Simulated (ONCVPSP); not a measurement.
## Ho ONCV: all-electron and pseudo phase curves

```json
{
 "Element": "holmium",
 "Generator": "ONCVPSP 4.0.1",
 "Type": "optimised norm-conserving Vanderbilt (ONCV)",
 "Functional": "LDA (Perdew-Zunger)",
 "Relativity": "scalar-relativistic",
 "Frozen core": "[Kr] 4d10",
 "Valence charge": "21",
 "Reference configuration": "4f11 5s2 5p6 6s1.75 6p0.25",
 "Partial waves": "5s+6s: rc 2.10 bohr, ncon 4, nbas 8, qcut 7.6 1/bohr, 3 projectors, debl 2.4 Ha; 5p+6p: rc 2.50 bohr, ncon 4, nbas 8, qcut 6.1 1/bohr, 2 projectors; d scattering state at 0.34 Ha: rc 2.05 bohr, ncon 5, nbas 9, qcut 4.6 1/bohr, 2 projectors, debl 2.1 Ha; 4f: rc 1.30 bohr, ncon 4, nbas 8, qcut 14.7 1/bohr, 2 projectors, debl 1.4 Ha",
 "Local potential": "polynomial inside 0.95 bohr (lpopt 2, dvloc0 -1 Ha)",
 "Core correction": "none"
}
```

In the d channel the program set the typed energies aside and used 0.050, 2.150 Ha.

The phase is arctan(r·R′/R) of the radial function R(r), unwrapped; energies in Ha, scanned from -3 to 5 Ha. A pole is an energy at which the radial function vanishes at the test radius. The pseudo phase is shifted by a multiple of π to meet the all-electron one at the reference energy, and phase errors are pseudo minus all-electron; the curves can meet again beyond the range given. Levels narrower than the energy grid can be missing from the lists of poles.

```tsv
channel	radius (bohr)	reference energy (Ha)	poles, all-electron	poles, pseudo	unbroken range about the reference energy with phases within 0.05 rad	phase error 1 Ha above the reference energy (rad)
s	2.13	-0.15	-1.64, 4.03	-1.64, 4.02	the whole range	+0.000
p	2.54	-0.05	-0.80, 2.93	-0.80, 2.82, 4.99	below 3.5	-0.003
d	2.08	0.05	1.34	1.34	the whole range	-0.000
f	1.32	-0.14	0.43	0.43	the whole range	+0.000
```

Note: no bound ghost flagged; GHOST(+) flagged for s at 133.6 eV.

Phases in the p channel:

| E (Ha) | all-electron | pseudo |
| --- | --- | --- |
| -2.98 | 1.352 | 1.352 |
| -2.54 | 1.321 | 1.321 |
| -2.10 | 1.268 | 1.268 |
| -1.66 | 1.150 | 1.150 |
| -1.22 | 0.304 | 0.304 |
| -0.78 | -1.588 | -1.588 |
| -0.34 | -1.823 | -1.823 |
| 0.10 | -2.071 | -2.071 |
| 0.54 | -2.800 | -2.801 |
| 0.98 | -4.032 | -4.035 |
| 1.42 | -4.419 | -4.422 |
| 1.86 | -4.562 | -4.566 |
| 2.30 | -4.639 | -4.645 |
| 2.74 | -4.692 | -4.703 |
| 3.18 | -4.737 | -4.759 |
| 3.62 | -4.782 | -4.844 |
| 4.06 | -4.838 | -5.294 |
| 4.50 | -4.931 | -7.683 |
| 4.94 | -5.163 | -7.843 |

Time and hardware: the ONCVPSP run behind this took 8.1 s of wall time on one thread (processor not recorded).
